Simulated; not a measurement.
Species: the mendelevium ion Md2+. Configuration: [Rn] 5f13.

Calculated with a radial shooting solver on a logarithmic mesh with Libxc functionals: Dirac Kohn-Sham, PBE, spin-unpolarised, spherical densities, point nucleus; open shells fill j = l - 1/2 first.

Energy parts (hartree):
| part | energy |
|---|---|
| total | -35857.3488 |
| kinetic | 46885.3116 |
| electron-nucleus | -95305.0576 |
| Hartree | 13134.9007 |
| exchange-correlation | -572.5035 |

Orbitals (lengths in bohr, moments of r in powers of bohr):
orbital	occ.	eigenvalue (hartree)	<1/r>	<r>	<r^2>
1s1/2	2	-5374.838	148.2	0.01177	0.0001977
2s1/2	2	-1041.624	38.27	0.04853	0.002867
2p1/2	2	-1006.578	38.06	0.03875	0.001932
2p3/2	4	-779.8272	25.41	0.05031	0.003089
3s1/2	2	-270.7553	13.71	0.1271	0.01867
3p1/2	2	-254.9755	13.57	0.1188	0.01662
3p3/2	4	-201.4494	10.21	0.1395	0.02264
3d3/2	4	-177.7214	10.11	0.1196	0.01678
3d5/2	6	-167.5439	9.508	0.1255	0.01835
4s1/2	2	-72.88393	5.869	0.2741	0.08501
4p1/2	2	-65.61317	5.742	0.2712	0.08390
4p3/2	4	-51.01725	4.593	0.3103	0.1094
4d3/2	4	-39.86054	4.421	0.3037	0.1062
4d5/2	6	-37.29106	4.209	0.3148	0.1139
4f5/2	6	-22.58880	3.973	0.2971	0.1025
4f7/2	8	-21.87082	3.893	0.3024	0.1060
5s1/2	2	-17.17574	2.665	0.5560	0.3459
5p1/2	2	-14.17263	2.547	0.5725	0.3684
5p3/2	4	-10.36329	2.104	0.6548	0.4815
5d3/2	4	-6.05092	1.884	0.7144	0.5799
5d5/2	6	-5.49150	1.798	0.7424	0.6265
6s1/2	2	-2.81335	1.100	1.230	1.693
6p1/2	2	-1.92489	0.9721	1.372	2.122
6p3/2	4	-1.34954	0.7781	1.655	3.093
5f5/2	6	-0.78072	1.269	1.061	1.388
5f7/2	7	-0.70182	1.225	1.103	1.512

The highest occupied level is 5f7/2 at -19.097 eV. The density falls to 0.001 e/bohr^3 at r = 3.49 bohr. Summed over all electrons, <r^2> = 52.05 bohr^2, which gives a Langevin (diamagnetic) susceptibility term of -41.2 x 10^-6 cm^3/mol.

Cost: the run behind this took 0.24 s of wall time on one thread (processor not recorded).
